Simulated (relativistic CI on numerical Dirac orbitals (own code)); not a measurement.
Computed by Dirac-Coulomb-Breit CI, orbitals from a KLI potential per configuration, a model potential for QED, unscaled Slater integrals (own radial code, finite nucleus).

The strongest absorption lines from the ground level of an ion, among the configurations computed and to levels below about 324 eV (vacuum wavelength in Å, gf): 39.276 (1.5), 39.523 (22), 39.587 (1), 39.652 (25), 39.656 (14), 49.119 (3), 49.570 (2.2), 49.746 (1.7).

Question: Which ion is it?
A. Mt³⁵⁺
B. Nh³⁹⁺
C. Ts⁴³⁺
D. Ts⁴¹⁺

Answer: C. Ts⁴³⁺ has 74 electrons and the ground level 5s2.5p6.5d6 3F_4; the strongest line goes to 5s2.5p6.5d5.5f 3G°_5. The pattern of lines fixes the number of electrons, and along that sequence the line energies rise steadily with the charge (about as its square where n changes within one kind of shell, about linearly where n is kept but much faster in heavy ions where fine structure, which grows about as Z⁴, sets the gap, and irregularly where shells cross), which fixes Z. Configurations outside the model, such as inner-shell arrays, can give stronger lines. At this charge energies of transitions that change n are usually good to better than 1 %, and those within a shell (Δn = 0) to a few per cent.

LS names give the leading component of a level, which can be under half, so a name can repeat, a term be missing and a line seem to break the LS rules.

The calculation behind this needed 3.8 s (wall time) on one thread (processor not recorded).
